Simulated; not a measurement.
Consider the formal exchange of groups at the Si–N bond: `N[SiH2]S` + `CF` → `FC[SiH2]S` + NH₃.

Gas-phase electronic energies from the program, PBE0-D4/def2-TZVP geometries. CBS: MP2 limit from def2 TZ/QZ plus the TZ coupled-cluster correction, frozen cores. This one scheme is used for every species. Each species was taken in one conformer, which may not be the lowest.

`N[SiH2]S`:

Z-matrix (Å, degrees):
```
Si
S 1 2.151
N 1 1.706 2 111.5
H 1 1.484 2 111.6 3 -117.8
H 1 1.485 2 105.8 3 122.4
H 2 1.343 1 94.3 3 -148.1
H 3 1.006 1 122.1 2 53.2
H 3 1.006 1 120.4 2 -98.6
```

`CF`:

```xyz
5

C     0.058    0.006    0.019
F    -1.243   -0.125   -0.411
H     0.216    1.028    0.370
H     0.732   -0.209   -0.813
H     0.237   -0.699    0.834
```

`FC[SiH2]S`:

Cartesian coordinates in Å:
```
F -1.827 0.383 -0.285
C -0.618 0.996 0.039
Si 0.798 -0.227 -0.243
S 0.565 -1.945 0.997
H -0.666 1.315 1.084
H -0.510 1.887 -0.589
H 2.078 0.405 0.166
H 0.838 -0.587 -1.683
H -0.658 -2.227 0.515
```

NH₃:

Z-matrix (Å, degrees):
```
N
H 1 1.013
H 1 1.013 2 107.1
H 1 1.013 2 107.1 3 -114.5
```

| species | CCSD/CBS(def2) energy (Eh) |
| --- | --- |
| `N[SiH2]S` | -744.59767 |
| `CF` | -139.62164 |
| `FC[SiH2]S` | -827.69057 |
| NH₃ | -56.50119 |

Work out ΔE.

ΔE = (-827.69057) + (-56.50119) − (-744.59767) − (-139.62164) = 0.02755 Eh = +72.3 kJ/mol. CCSD(T)/CBS gives +70.2 kJ/mol.

Largest T1 diagnostic among the species: 0.011.

From PBE to PBE0 (25 % exact exchange), in def2-TZVPP and without D4, ΔE moves by +5.4 kJ/mol. In def2-TZVPP, CCSD(T) changes the Hartree–Fock value by −15.2 kJ/mol (the triples alone add −2.1 kJ/mol) and MP2 changes it by −11.3 kJ/mol. At CCSD(T), def2-SVP lies −3.7 kJ/mol from the extrapolated value and def2-TZVPP −0.7 kJ/mol.

Wall times of runs on species here (4 to 9 atoms): CCSD(T)/def2-SVP single point (4 runs), 0.25 to 2.7 s each; PBE0-D4/def2-TZVPP single point (4 runs), 0.46 to 3.2 s each; PBE0-D4/def2-TZVP relaxation (4 runs), 2.4 to 58 s each; CCSD(T)/def2-TZVPP single point (4 runs), 1.5 to 84 s each; PBE0-D4/def2-TZVP vibrational analysis (4 runs), 7.5 s to 1.8 min each. They ran on 2 threads of various AMD EPYC and Arm Neoverse processors (where recorded). Some hosts were shared with other jobs. The program was a development build.
